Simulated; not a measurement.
Calculated with an electronic-structure code (gas phase, PBE0-D4/def2-TZVP geometries, no zero-point term in ΔE). CCSD(T)/CBS is the MP2 limit (def2-TZVPP, def2-QZVPP) plus CCSD(T) − MP2 in def2-TZVPP, frozen cores. This one scheme is used for every species. DFT in def2-TZVPP. B3LYP here is the variant with VWN-RPA as its local correlation; programs differ in this. Each species was taken in one conformer, which may not be the lowest.

`OBBS` + `[AlH2][CH2]Cl` → `SBCl` + `OB[CH2][AlH2]`  (redistribution)

CCSD(T)/CBS gives -209.6 kJ/mol.

Problem. Another level gave -205.8 kJ/mol. Which?
A. BLYP/def2-TZVPP
B. B3LYP-D4/def2-TZVPP
C. ωB97M-V/def2-TZVPP
D. LDA (SPW92)/def2-TZVPP

Solution. B. B3LYP-D4 -205.8, ωB97M-V -213.3, LDA (SPW92) -217.9, BLYP -200.0 kJ/mol.

Largest T1 diagnostic among the species: 0.016.

At CCSD(T), def2-SVP lies −16.9 kJ/mol from the extrapolated value and def2-TZVPP −2.7 kJ/mol. From PBE to PBE0 (25 % exact exchange), in def2-TZVPP and without D4, ΔE moves by −3.8 kJ/mol. In def2-TZVPP, CCSD(T) changes the Hartree–Fock value by −7.5 kJ/mol (the triples alone add −1.6 kJ/mol) and MP2 changes it by −19.7 kJ/mol.

CCSD(T)/CBS has its own doubt, a few kJ/mol and more with outer-core shells, so smaller differences from it don't rank the levels.

Wall-clock times of runs on species here (5 to 10 atoms): CCSD(T)/def2-SVP single point (4 runs), 0.6 to 3.7 s each; CCSD(T)/def2-QZVPP single point, 5.5 min. They ran on 2 threads of Arm Neoverse V1 or Arm Neoverse V2 (where recorded). Some hosts were shared with other jobs. The program was a development build.
